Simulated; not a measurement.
C3H4N, SMILES `C#C[N+]C` (charge 1, multiplicity 3).

Cartesian coordinates (Å):
SMILES: C#C[N+]C
```xyz
8

C      2.3817     0.3413    -0.3205
C      1.1080     0.1587    -0.2740
N     -0.0597    -0.0094    -0.2318
C     -1.4574    -0.2098    -0.1807
H      3.4416     0.4975    -0.3571
H     -1.6539    -1.2685     0.0047
H     -1.8696     0.3977     0.6287
H     -1.8906     0.0925    -1.1372
```
Charge +1, spin multiplicity 3.

Task: Give the natural occupations of the active orbitals, the CASSCF energy and the corrected energy for frozen-core fic-MRCISD+Q@CASSCF(6e,6o)/cc-pVTZ // B3LYP-D3(BJ)/def2-TZVP run with an electronic-structure code.

Result: 
```json
{
 "natural_occupations": "1.94, 1.94, 1.01, 1.01, 0.06, 0.06",
 "CASSCF energy": "-170.1376 Ha",
 "corrected_energy": "-170.7195 Ha",
 "weight_of_the_reference": "0.878"
}
```
